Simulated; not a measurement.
Relaxation path of C2H6Cl2Si2 (intended: SMILES Cl[C@H]1[SiH2]C[Si@@H]1Cl) (positions of C2 and Cl6 exchanged). Level of theory: PBE0/def2-TZVP, restricted.

SMILES: Cl[C@H]1[SiH2]C[Si@@H]1Cl
```xyz
12

Cl     0.0519     2.1520    -1.5574
C     -2.7659    -1.1319     0.1900
Si     1.3013    -0.3201    -0.3813
C      0.2878    -0.4719     1.1802
Si    -1.2382     0.2823     0.4133
Cl    -0.2223     0.4443    -1.1439
H     -0.6264    -0.1509    -1.9884
H      1.6134    -1.6322    -0.9663
H      2.4077     0.6373    -0.2338
H      0.6930     0.1567     1.9995
H      0.1297    -1.5303     1.4724
H     -1.6320     1.5647     1.0156
```
Charge 0, spin multiplicity 1.

Energy above the end point at the optimiser's evaluations (trial steps that it rejected included):

```
evaluation | kcal/mol
        1 | ############################## 465.40
        4 | ################ 243.84
        7 | ############ 189.74
       10 | ########### 173.28
       13 | ########## 156.28
       17 | ######## 123.78
       20 | ####### 110.54
       23 | ####### 108.30
       26 | ####### 106.11
       29 | ####### 103.56
       32 | ####### 102.01
       35 | ###### 89.12
       38 | #### 58.11
       41 | # 8.77
       44 |  2.40
       48 |  0.25
       51 |  0.08
       54 |  0.02
       57 |  0.00
       60 |  0.00
```

Distances along the way (Å):

```tsv
evaluation	Cl1–C2	C2–Si3	Si5–Cl6	Cl1–Si3
1	4.67	4.19	1.87	3.01
12	5.08	4.15	3.35	2.73
24	5.16	4.35	4.32	2.06
36	4.40	4.06	3.92	2.06
48	4.70	4.05	3.03	2.06
60	5.06	4.21	3.04	2.06
```

Outcome: it rearranges, SMILES Cl/C=[SiH]\C[SiH2]Cl; very flat minimum (lowest mode 18 cm⁻¹; its symmetry is not resolved) (C1). Another start of this set ends 32.4 kcal/mol lower at this level (the intended four-membered ring, with bonds 1 Cl–Si, 1 C–Cl, 3 C–H, 4 C–Si, 3 H–Si and a short Si···Si contact across the ring; C1).
